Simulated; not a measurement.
Values are calculated unless marked as measured or tabulated.
Initial-state core-level shifts of the berkelium ion Bk2+ when its valence configuration changes from [Rn] 5f9. Code: a radial shooting solver on a logarithmic mesh with Libxc functionals. Model: Dirac Kohn-Sham, PBE, spin-unpolarised, spherical densities, point nucleus; open shells are shared between the two j in proportion to 2j + 1. Shifts are changes of the shell-averaged eigenvalues in eV (positive: less bound).

valence           3s       4s       4p       5s
5f8 7s1       -7.005   -6.967   -6.960   -6.900
5f7 7s2      -14.873  -14.762  -14.741  -14.549
5f8.5 6d0.5   -2.645   -2.632   -2.628   -2.604
5f6 7s2 7p1  -24.895  -24.670  -24.627  -24.211
5f8 7p1       -8.465   -8.430   -8.422   -8.362
5f8 6d1       -5.418   -5.386   -5.377   -5.316
5f7 6d2      -11.304  -11.213  -11.191  -11.012
5f7 7s1 7p1  -16.327  -16.218  -16.196  -16.001
5f8.5 7s0.5   -3.382   -3.367   -3.364   -3.343

Cost: 10 timed runs behind this took 0.29 to 0.32 s of wall time each (median 0.3 s), on one thread (processor not recorded).
